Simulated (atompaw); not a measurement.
**Pseudopotential generation for Mn: PAW (atompaw), LDA (PW92), scalar-relativistic.**

manganese (Mn), PAW, made with atompaw 4.2.0.5 (LDA (PW92), scalar-relativistic). Core [Ar], reference 3d5 4s2 4p0. Waves: 4s (bound): rc 2.65 bohr; 4s channel at 0.3 Ry: rc 2.65 bohr; 4p (bound, empty): rc 2.65 bohr; 4p channel at 1.4 Ry: rc 2.55 bohr; 3d (bound): rc 2.05 bohr; 3d channel at 2.3 Ry: rc 2.05 bohr. Local part: bessel scheme, radius 2.05 bohr. Core correction: smooth core density matched at 1.70 bohr. Augmentation charge: sinc compensation charge, radius 2.35 bohr; PAW radius 2.65 bohr; waves and projectors: custom polynom vanderbiltortho.

All-electron outer shells of the reference configuration (LDA (PW92), scalar-relativistic, ld1.x):

```tsv
shell	level (eV)	outermost node (bohr)	outermost maximum (bohr)
3s	-85.41	0.34	0.74
3p	-54.49	0.31	0.75
3d	-7.01	–	0.75
4s	-5.28	1.06	2.47
4p	-1.47	1.16	3.38
```

Question: Does the generator finish with these settings?

Answer: Yes, a potential is produced.

Question: Estimate the cutoffs (Ry, on a coarse ladder) from which the occupation-weighted sum of valence levels, in a spherical-Bessel basis at the reference potential, stays within 10 and 1 mRy of its value at 400 Ry.

Answer: 35 Ry and 40 Ry.

Question: What does a ghost test show?

Answer: No extra level below or beside the all-electron valence levels (s, p, d, f tested).

Question: Is the overlap operator S = 1 + Σ q|β⟩⟨β| positive definite (Bessel basis up to 400 Ry)?

Answer: Yes: its lowest eigenvalue is 0.17 (s channel).

Question: Which valence shell sets the plane-wave cutoff?

Answer: 3d: its level needs 35 Ry to come within 1 mRy, against 8 Ry for 4s.

Time and hardware: the atompaw run behind this needed 5 s (wall time) on one thread (processor not recorded).
